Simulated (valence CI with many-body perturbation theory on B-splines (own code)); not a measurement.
**Sensitivity of CI+MBPT for Hf XLII**

Calculated by valence CI with perturbative core correlation (CI+MBPT): three valence electrons over a frozen Dirac-Fock core [Ar] 3d10, radial functions for each j: 6 s, 6 p, 5 d, 3 f, 1 g, with the one-electron correlation potential Σ1 (screened to all orders), the two-electron term Σ2, the three-electron term Σ3, Breit, model QED; selected single and double excitations, second order for the rest, scaled by the run's own slope (own B-spline code, finite nucleus).

No measured spectrum was set against this ion. As an estimate, large intervals hold to a few tenths of a per cent, small ones and those within an open d or f shell to about a per cent.

The reference run has the lowest level (4s^2 4p1/2) J=1/2 and an ionisation energy of 2022.87 eV. Its largest variational space holds 2725 state functions.

Levels are named by their leading jj configuration (3d3/2^4 stands for four electrons in 3d with j = 3/2), which in mixed levels can hold well under half, so a name can repeat and another be missing. Letters in brackets count levels of one name in rising energy.

Changed runs:
A. natural orbitals for correlation on → off
B. Breit term on → off; QED terms on → off; averaging of valence orbitals over low configurations on → off
C. core polarisation of operators on → off
D. highest l in the core sums 6 → 2 (bad on purpose)

Excitation energies of the reference run in cm⁻¹, and shifts in cm⁻¹:

| Level | Reference | A | B | C | D |
| --- | --- | --- | --- | --- | --- |
| (4s^2 4p3/2) J=3/2 | 683809 | -36 | +7151 | 0 | -1101 |
| (4s 4p1/2^2) J=1/2 | 739385 | -65 | +2056 | 0 | -914 |
| (4s 4p1/2 4p3/2) J=3/2 [a] | 1322920 | -536 | +9065 | 0 | -4477 |
| (4s 4p1/2 4p3/2) J=5/2 | 1387390 | -214 | +9666 | 0 | -2882 |
| (4s 4p1/2 4p3/2) J=3/2 [b] | 1479450 | +110 | +9446 | 0 | +337 |
| (4s 4p1/2 4p3/2) J=1/2 | 1500420 | +184 | +9011 | 0 | +3578 |
| (4s^2 4d3/2) J=3/2 | 1920650 | +346 | +11811 | 0 | +4488 |
| (4s 4p3/2^2) J=5/2 | 1991980 | -394 | +15730 | 0 | -3415 |
| (4s^2 4d5/2) J=5/2 | 2121910 | +452 | +15334 | 0 | +3280 |
| (4s 4p3/2^2) J=1/2 | 2184310 | +489 | +15955 | 0 | -188 |
| (4s 4p3/2^2) J=3/2 | 2214220 | +383 | +16172 | 0 | +3702 |
| (4p1/2^2 4p3/2) J=3/2 | 2223230 | -41 | +11371 | 0 | +1412 |
| Ionisation energy (eV) | 2022.87 | -0.09 | +2.42 | 0 | -0.59 |

No effect on these energies: C.

Time and hardware: 4 timed runs behind this took 9.9 to 18 s of wall time each, on one thread of Arm Neoverse V2. The hosts were shared with other jobs, which can slow a run.
